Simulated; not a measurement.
# Reading a saddle point

A first-order saddle point of SiN₂H₉Cl, closed shell, PBE0-D4/def2-TZVP, with one imaginary mode of 231i cm⁻¹:

Si1  (-1.131, -0.605, 0.532)
H2  (-0.274, -1.051, -0.819)
H3  (-1.772, -1.957, 0.503)
H4  (-1.884, 0.009, 1.691)
Cl5  (-1.994, 0.919, -0.790)
H6  (1.156, 0.920, -0.158)
N7  (0.466, -0.307, 1.274)
H8  (0.465, -0.103, -1.213)
N9  (1.044, 0.860, -1.188)
H10  (1.161, -1.027, 1.112)
H11  (0.425, -0.090, 2.261)
H12  (1.924, 0.845, -1.689)
H13  (0.415, 1.589, -1.514)
(Å)

Computed with an electronic-structure code (basis: def2-TZVPP and def2-QZVPP); correlated methods freeze the cores. Extrapolation: Hartree–Fock as exp(−7.88 √X), correlation as X^−2.97.

**Question.** Which contacts change along the imaginary mode, and what lies on either side? (Judge from chemistry; the calculation decides.)

**Answer.** By the calculation: The step is SiH₃Cl ([SiH3][Cl]) + NH₃ + NH₃ → SiNH₄Cl ([NH2][SiH2][Cl]) + NH₃ + H₂, with the molecules in contact on both sides. Shortening one way: Si1–N7, H2–H8, H6–N9; lengthening the same way: Si1–H2, H6–N7, H8–N9.
```
  pair  one side (Å)  saddle (Å)  other side (Å)
Si1–N7          2.21        1.79            1.69
 H2–H8          3.42        1.27            0.75
 H6–N9          2.02        1.04            1.01
Si1–H2          1.48        1.66            4.33
 H6–N7          1.03        2.01            3.67
 H8–N9          1.01        1.12            3.34
```

**Question.** Which side is lower, and how far does the saddle lie above each? (To be estimated.)

**Answer.** By the calculation: The side with Si1–N7, H2–H8, H6–N9 short is lower by 0.192 eV; the saddle lies 1.659 eV above it and 1.467 eV above the other (CCSD(T) at an estimated basis limit (MP2 extrapolated from triple and quadruple zeta, plus CCSD(T) − MP2 in triple zeta); electronic energies).

T1 diagnostic: at most 0.010.

Labels in which every atom is bracketed show which atoms are joined, not bond orders.

For scale, one of the runs: CCSD(T)/def2-TZVPP, 272 basis functions, launched by `dft run in.yaml --threads 8 --pin off --events-out ev --progress --plain --max-ram 19148MiB`. Hardware: 8 CPU threads of an Arm Neoverse V1, shared host. Wall time 110 s; peak host memory 7 GiB.
